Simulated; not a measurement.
Stepwise reaction of `C[SiH](C)OP` with hydrogen, as a gas-phase model of exchange steps in deposition or etching. ΔE in kJ/mol.

Calculated with an electronic-structure code (gas phase, PBE0-D4/def2-TZVP geometries, no zero-point term in ΔE). CCSD(T)/CBS adds triple-zeta CCSD(T) − MP2 to the extrapolated MP2 energy (def2 sets, frozen cores). This one scheme is used for every species. Functionals use def2-TZVPP. B3LYP here is the variant with VWN-RPA as its local correlation; programs differ in this. Each species was taken in one conformer, which may not be the lowest.

```csv
step,reaction,PBE-D4,B3LYP-D4,ωB97M-V,CCSD(T)/CBS
1,`C[SiH](C)OP` + H₂ → `C[SiH2]OP` + CH₄,-15.2,-20.3,-16.8,-17.1
```

Give the row of step 2, `C[SiH2]OP` + H₂ → `[SiH3]OP` + CH₄. (An estimate is asked.)

The program gave:
```
step                             reaction  PBE-D4  B3LYP-D4  ωB97M-V  CCSD(T)/CBS
   2  `C[SiH2]OP` + H₂ → `[SiH3]OP` + CH₄   -14.6     -20.6    -17.2        -17.3
```

By hand: ΔE of the 2 steps together at CCSD(T)/CBS.

(-17.1) + (-17.3) = -34.4 kJ/mol, or -17.2 kJ/mol a step.

In ΔE the steps differ by no more than 0.2 kJ/mol. All are downhill at CCSD(T)/CBS. PBE-D4 differs from CCSD(T)/CBS by 1.9 to 2.7 kJ/mol a step. Isolated molecules leave out the surface, adducts and barriers. Largest T1 diagnostic: 0.012.

Wall times of runs on species here (2 to 14 atoms): B97M-V/def2-TZVPP single point (3 runs), 0.15 to 6.5 s each on 2 threads; CCSD(T)/def2-TZVPP single point (5 runs), 0.1 s to 9.3 min each on 2 to 4 threads. They ran on various AMD EPYC and Arm Neoverse processors (where recorded). Some hosts were shared, and the program was a development build.
